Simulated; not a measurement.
The numbers below are computed, except where a source is named.
Problem. These are the eigenvalues of the occupied orbitals of an atom or ion with whole-number occupations (eV). Code: a radial shooting solver on a logarithmic mesh with Libxc functionals. Model: Dirac Kohn-Sham, exchange-only PBE, spin-unpolarised, spherical densities, finite nucleus; Fermi nuclear charge, rms radius of each element as measured or else 0.836 A^(1/3) + 0.57 fm.

| orbital | eigenvalue |
|---|---|
| 1s1/2 | -141601.5 |
| 2s1/2 | -29641.63 |
| 2p1/2 | -28796.71 |
| 2p3/2 | -23245.13 |
| 3s1/2 | -9815.056 |
| 3p1/2 | -9429.688 |
| 3p3/2 | -8097.323 |
| 3d3/2 | -7502.285 |
| 3d5/2 | -7242.720 |
| 4s1/2 | -4454.171 |
| 4p1/2 | -4278.905 |
| 4p3/2 | -3845.541 |
| 4d3/2 | -3578.627 |
| 4d5/2 | -3493.990 |

Which element is it, and in what charge state? The configuration may be excited. Open shells, if any, fill j = l - 1/2 first.

Solution. Z = 99, einsteinium, charge +56: Es56+ in [Kr] 4d7. The list shows which subshells hold electrons but not how many an open one holds; the 1s level, -5203.8 hartree, gives Z - s = 102.0 by -(Z - s)^2/2, which with screening and relativity narrows Z to a few neighbours, and the depths of the outer levels then fix element, charge and occupations together.

The calculation behind this needed 0.11 s of wall time on one thread (processor not recorded).
